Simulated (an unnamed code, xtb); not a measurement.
GFN2-xTB against PBE0-D3(BJ) for C3H6O (SMILES CCC=O), multiplicity 1. Each level is taken at its own relaxed geometries (xtb for GFN2-xTB; the unnamed code for the rest; where no basis is named, def2-TZVP; correlated levels with the program's default frozen cores; DFT functionals carry a dispersion term only where D3 is named).

The structure compared is the lowest at PBE0-D3(BJ) among those that both levels reach and that pass the checks made (modes over 15 cm⁻¹, clear bonding, no singlet with degenerate open orbitals and, where defined, T1 under 0.022 for singlets or 0.03 for open shells and <S²> within 0.1 of the pure value). Its geometry at PBE0-D3(BJ):

```xyz
10

C     -0.8195    -0.8126    -0.2521
C      0.4340     0.0258    -0.3769
C      0.6156     1.0306     0.7195
O     -0.1428     1.1901     1.6361
H     -0.8220    -1.3711     0.6850
H     -1.7103    -0.1827    -0.2544
H     -0.8961    -1.5223    -1.0773
H      1.3420    -0.5919    -0.3924
H      0.4639     0.5825    -1.3232
H      1.5351     1.6515     0.6358
```
Charge 0, spin multiplicity 1.

```json
[
 {"quantity": "CCC=O (C1) above CCC=O (Cs) [another conformation, C–C–C–O torsions 126° against 0°] (kcal/mol)", "GFN2-xTB": "0.0", "PBE0-D3(BJ)": "1.1", "MP2": "1.0", "GFN2-xTB − PBE0-D3(BJ)": "-1.1"},
 {"quantity": "mean C–C bond (Å)", "GFN2-xTB": "1.512", "PBE0-D3(BJ)": "1.506", "MP2": "1.510", "GFN2-xTB − PBE0-D3(BJ)": "+0.006"},
 {"quantity": "mean C–H bond (Å)", "GFN2-xTB": "1.093", "PBE0-D3(BJ)": "1.097", "MP2": "1.095", "GFN2-xTB − PBE0-D3(BJ)": "-0.004"},
 {"quantity": "mean O–C bond (Å)", "GFN2-xTB": "1.197", "PBE0-D3(BJ)": "1.200", "MP2": "1.213", "GFN2-xTB − PBE0-D3(BJ)": "-0.003"},
 {"quantity": "highest mode (cm⁻¹)", "GFN2-xTB": "3055", "PBE0-D3(BJ)": "3144", "MP2": "3177", "GFN2-xTB − PBE0-D3(BJ)": "-89"},
 {"quantity": "harmonic zero-point energy (kcal/mol)", "GFN2-xTB": "51.82", "PBE0-D3(BJ)": "52.99", "MP2": "53.42", "GFN2-xTB − PBE0-D3(BJ)": "-1.17"}
]
```

Energy differences are electronic, without zero-point terms. The ab initio and DFT runs are restricted. MP2 started from a stationary point reached with PBE0-D3(BJ)/def2-TZVP. Only some starts were tried; other isomers or loose complexes may lie lower. Modes are matched by rank, not by symmetry. 

PBE0-D3(BJ) is itself an approximate functional, so these are differences between two approximations. Differences are taken before rounding.
Bonds are judged by distance (1.2 times the sum of covalent radii, 1.32 for bridging hydrogen, 1.5 where pieces are held stiffly; atoms across a flat four-ring of two O, N, S or halogen bridges, and doubly bridged s-block atoms, are not joined).
